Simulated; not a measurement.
Values are calculated unless marked as measured or tabulated.
Question: Species: At V. Configuration: [Hg] 6p1. Code: a radial shooting solver on a logarithmic mesh with Libxc functionals. Model: scalar-relativistic Kohn-Sham, RPBE, spin-unpolarised, spherical densities, finite nucleus; Fermi nuclear charge, rms radius 5.5391 fm. Some entries of the table are withheld. Estimate them.

orbital,occ.,eigenvalue (eV),r(max) (bohr)
1s,2,-95902.99,0.009302
2s,2,-17423.07,0.05433
2p,6,-14830.18,(1)
3s,2,-4283.375,0.1533
3p,6,(2),0.1542
3d,10,-2829.562,(3)
4s,2,-1041.304,(4)
4p,6,(5),0.3636
4d,10,-531.1464,0.3684
4f,14,-236.8847,0.3276
5s,2,-228.4446,0.7362
5p,6,-158.8897,0.8196
5d,10,-81.3153,0.9629
6s,2,-57.6952,1.658
6p,1,(6),1.975
6d,0,-25.4699,2.732
7s,0,-24.7107,3.551
5f,0,-22.3983,1.828
7p,0,-19.5521,4.156

Answer: 
(1) 2p r(max) (bohr): 0.04556
(2) 3p eigenvalue (eV): -3547.334
(3) 3d r(max) (bohr): 0.1257
(4) 4s r(max) (bohr): 0.3435
(5) 4p eigenvalue (eV): -800.1341
(6) 6p eigenvalue (eV): -41.8861

The calculation behind this took 0.23 s (wall time) on one thread (processor not recorded).
